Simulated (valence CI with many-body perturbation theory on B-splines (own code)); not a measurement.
Level structure of Hs69+

Calculated by relativistic CI+MBPT: three valence electrons over a frozen Dirac-Fock core [Kr], radial functions for each j: 7 s, 7 p, 8 d, 6 f, 4 g, 1 h, with the one-electron correlation potential Σ1 (screened to all orders), the two-electron term Σ2, the three-electron term Σ3, Breit, model QED; selected single and double excitations, second order for the rest, scaled by the run's own slope (own B-spline code, finite nucleus).

The last digits are not significant, and no measured levels were compared; by estimate large intervals hold to a few tenths of a per cent, small ones and those within an open d or f shell to about a per cent. Excitations out of the core, of the other parity, are not computed and may begin above about 237 eV (a cautious bound); beyond it only levels of the ground parity were kept, without lifetimes.

Levels 1 to 19 of 19, with energies above the lowest level, (4d3/2^3) J=3/2. "Leading %" is the weight of the configuration and term that name the level; weights of strongly mixed levels are sums over their largest components and can fall short. In the jj column 3d3/2^4 stands for four electrons in 3d with j = 3/2.

```csv
No.,Configuration,Term,J,E (eV),Leading %,Leading jj,Second component
1,4d3,2D,3/2,0.00,44,4d3/2^3 (100 %),37 % 4d3 4F
2,4d3,4F,5/2,127.62,77,4d3/2^2 4d5/2 (100 %),20 % 4d3 2D
3,4d3,4P,3/2,131.13,38,4d3/2^2 4d5/2 (100 %),35 % 4d3 4F
4,4d3,2H,9/2,134.39,51,4d3/2^2 4d5/2 (100 %),40 % 4d3 2G
5,4d3,2G,7/2,134.92,51,4d3/2^2 4d5/2 (100 %),26 % 4d3 2F
6,4d3,4P,1/2,134.94,55,4d3/2^2 4d5/2 (100 %),45 % 4d3 2P
7,4d3,2D,5/2,151.33,54,4d3/2^2 4d5/2 (100 %),25 % 4d3 2F
8,4d3,4F,7/2,260.91,74,4d3/2 4d5/2^2 (100 %),24 % 4d3 2G
9,4d3,4F,9/2,264.64,47,4d3/2 4d5/2^2 (100 %),39 % 4d3 2H
10,4d3,4P,3/2,267.43,40,4d3/2 4d5/2^2 (100 %),36 % 4d3 2D
11,4d3,4P,5/2,269.51,50,4d3/2 4d5/2^2 (100 %),29 % 4d3 2D
12,4d3,2P,1/2,269.55,55,4d3/2 4d5/2^2 (100 %),45 % 4d3 4P
13,4d3,2H,11/2,270.80,100,4d3/2 4d5/2^2 (100 %),
14,4d3,2F,7/2,276.32,72,4d3/2 4d5/2^2 (100 %),26 % 4d3 2G
15,4d3,2F,5/2,276.88,47,4d3/2 4d5/2^2 (100 %),40 % 4d3 2D
16,4d3,2D,3/2,290.39,86,4d3/2 4d5/2^2 (100 %),10 % 4d3 2P
17,4d3,2G,9/2,398.10,46,4d5/2^3 (100 %),44 % 4d3 4F
18,4d3,2P,3/2,406.68,47,4d5/2^3 (100 %),35 % 4d3 2D
19,4d3,2D,5/2,413.14,56,4d5/2^3 (99 %),20 % 4d3 2F
```

The ionisation energy to 4d2 3F_2 of the next ion comes out as 5117.9 eV (NIST: 5110 ± 50 eV (theoretical)). All 19 levels together are meant to be complete up to 236.83 eV.

The calculation behind this took 26 s of wall time on one thread of Intel Xeon at 2.3 GHz. The host was shared with other jobs, which can slow a run.
